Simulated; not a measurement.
The numbers below are computed, except where a source is named.
F, 9 electrons, occupied as [He] 2s2 2p5.

Code: a radial shooting solver on a logarithmic mesh with Libxc functionals. Model: scalar-relativistic Kohn-Sham, exchange-only LDA, spin-polarised, spherical densities, finite nucleus; open shells are filled with parallel spins first; Fermi nuclear charge, rms radius 2.8976 fm.

Energy parts (eV):
total: -2682.118
kinetic: 2686.738
electron-nucleus: -6467.965
Hartree: 1343.506
exchange: -244.397

Orbitals (lengths in bohr, moments of r in powers of bohr; r(90%) holds 90 % of the orbital's charge):
orbital  occ.  eigenvalue (eV)  r(90%)     <r>
1s up       1        -657.4165   0.318  0.1774
1s down     1        -656.4829   0.317  0.1772
2s up       1         -29.0844    1.62   1.006
2s down     1         -27.1191    1.65   1.020
2p up       3         -10.7514    1.94   1.096
2p down     2          -8.8599    2.04   1.144

The highest occupied level is 2p down at -8.860 eV. Summed over all electrons, <r^2> = 10.98 bohr^2, which gives a Langevin (diamagnetic) susceptibility term of -8.7 x 10^-6 cm^3/mol. The electron density at the nucleus is 459.2 e/bohr^3 (large components only). The density falls to 0.001 e/bohr^3 at r = 3.15 bohr. The spin density at the nucleus is -0.0248 e/bohr^3 (1s -0.3677, 2s 0.3429). For comparison, the ionisation energy in NIST's Atomic Spectra Database is 17.423 eV (measured). In exact Kohn-Sham theory the highest level is minus the ionisation energy, but local and semilocal functionals leave it too shallow, through self-interaction and a potential that decays too fast; potentials with the right tail come closer. Spin moment in Bohr magnetons: 1.

Cost: the run behind this took 0.07 s of wall time on one thread (processor not recorded).
